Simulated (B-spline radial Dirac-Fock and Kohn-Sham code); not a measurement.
## Magnetic form factor of the 5f shell of Md⁹⁺

System: Md⁹⁺, configuration 1s2 2s2 2p6 3s2 3p6 3d10 4s2 4p6 4d10 4f14 5s2 5p6 5d10 5f6 6s2 6p6.

Input of the calculation (task.json; shells as n, l, electrons):

```json
{"items": [{
  "Z": 101,
  "q": 9,
  "cfg": [[1, 0, 2], [2, 0, 2], [2, 1, 6], [3, 0, 2], [3, 1, 6], [3, 2, 10], [4, 0, 2], [4, 1, 6], [4, 2, 10], [4, 3, 14], [5, 0, 2], [5, 1, 6], [5, 2, 10], [5, 3, 6], [6, 0, 2], [6, 1, 6]],
  "A": 258,
  "rrms": 5.8921,
  "do": ["scatter"],
  "s": [0.0, 0.05, 0.06, 0.07, 0.09, 0.12, 0.15, 0.18, 0.23, 0.29, 0.36, 0.46, 0.58, 0.73, 0.91, 1.15, 1.44, 1.82, 2.28, 2.87, 3.62, 4.55, 5.72],
  "pz": [0, 0.1, 0.2, 0.3, 0.4, 0.5, 0.6, 0.8, 1.0, 1.2, 1.4, 1.6, 1.8, 2.0, 2.5, 3.0, 4.0, 5.0, 7.0, 10.0, 15.0, 20.0, 30.0, 40.0, 60.0, 100.0],
  "hv_scatter": [2000, 5000, 8047.8, 17479.3, 30000, 50000, 100000, 500000]
}]}
```

Command: `python xray_run.py task.json out`

Method: Dirac-Fock orbitals of the configuration average with a finite nucleus. Computed with a radial finite-basis atomic code. ⟨j_K⟩ is the integral of the 5f radial density with the spherical Bessel function j_K(4πsr), s = sin θ/λ.

```tsv
s (Å⁻¹)	⟨j0⟩	⟨j2⟩	⟨j4⟩	⟨j6⟩
0	1.0000	0.0000	0.0000	0.0000
0.05	0.9837	0.0065	0.0000	0.0000
0.06	0.9766	0.0093	0.0000	0.0000
0.07	0.9683	0.0126	0.0001	0.0000
0.09	0.9481	0.0206	0.0002	0.0000
0.12	0.9094	0.0355	0.0005	0.0000
0.15	0.8620	0.0535	0.0012	0.0000
0.18	0.8072	0.0737	0.0024	0.0001
0.23	0.7040	0.1100	0.0059	0.0002
0.29	0.5702	0.1528	0.0132	0.0007
0.36	0.4159	0.1943	0.0262	0.0022
0.46	0.2265	0.2271	0.0514	0.0070
0.58	0.0725	0.2223	0.0841	0.0178
0.73	-0.0137	0.1704	0.1133	0.0373
0.91	-0.0224	0.0918	0.1192	0.0606
1.15	0.0122	0.0200	0.0900	0.0760
1.44	0.0356	-0.0056	0.0424	0.0673
```

Radial moments of the shell: ⟨r²⟩ = 0.8927, ⟨r⁴⟩ = 1.282, ⟨r⁶⟩ = 2.755 in powers of bohr.
